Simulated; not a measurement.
`COC(=O)C(F)(F)C(F)(F)F` → `COC(=O)C(F)(F)F` + `F[C]F`  (difluorocarbene loss)

Gas-phase electronic energies from the program, PBE0-D4/def2-TZVP geometries. CCSD(T)/CBS adds triple-zeta CCSD(T) − MP2 to the extrapolated MP2 energy (def2 sets, frozen cores). This one scheme is used for every species. Each species was taken in one conformer, which may not be the lowest.

`COC(=O)C(F)(F)C(F)(F)F`:

Z-matrix (Å, degrees):
```
C
O 1 1.430
H 1 1.087 2 105.6
H 1 1.090 2 110.1 3 -119.7
H 1 1.090 2 110.1 3 119.7
C 2 1.319 1 115.2 3 179.3
C 6 1.545 2 110.4 1 -179.0
O 6 1.193 2 127.0 1 0.3
C 7 1.549 6 112.7 2 77.2
F 7 1.344 6 110.6 2 -43.8
F 7 1.335 6 108.8 2 -163.4
F 9 1.325 7 110.0 6 174.2
F 9 1.327 7 110.7 6 -65.6
F 9 1.330 7 109.7 6 54.4
```

`COC(=O)C(F)(F)F`:

```xyz
11

C     1.787   -0.492    0.327
O     0.644    0.350    0.156
C    -0.484   -0.279   -0.116
O    -0.642   -1.456   -0.230
C    -1.625    0.750   -0.277
F    -1.355    1.593   -1.274
F    -2.764    0.136   -0.541
F    -1.775    1.461    0.842
H     2.614    0.178    0.545
H     1.977   -1.057   -0.585
H     1.623   -1.185    1.152
```

`F[C]F`:

```xyz
3

F     0.324    0.459    0.899
C     0.426   -0.255   -0.178
F    -0.750   -0.204   -0.720
```

```tsv
species	SCS-MP2/def2-QZVPP energy (Eh)
`COC(=O)C(F)(F)C(F)(F)F`	-803.00037
`COC(=O)C(F)(F)F`	-565.45685
`F[C]F`	-237.45285
```

Question: Work out ΔE.

Answer: ΔE = (-565.45685) + (-237.45285) − (-803.00037) = 0.09067 Eh = +238.1 kJ/mol. CCSD(T)/CBS gives +235.3 kJ/mol.

Largest T1 diagnostic among the species: 0.017.

From r2SCAN to r2SCAN0 (25 % exact exchange), in def2-TZVPP and without D4, ΔE moves by +6.6 kJ/mol. In def2-TZVPP, CCSD(T) changes the Hartree–Fock value by +33.0 kJ/mol (the triples alone add +1.0 kJ/mol) and MP2 changes it by +51.3 kJ/mol.

Wall times of runs on species here (3 to 14 atoms): PBE0-D4/def2-TZVPP single point (3 runs), 0.77 to 2 s each on 2 to 4 threads, plus one NVIDIA H100 GPU for 2 of the runs; PBE0-D4/def2-TZVP vibrational analysis (3 runs), 4.8 to 95 s each on 2 to 4 threads, plus one NVIDIA H100 GPU for 2 of the runs. The processor was AMD EPYC 7R13. The hosts and some GPUs were shared, so the times are rough. The program was a development build.
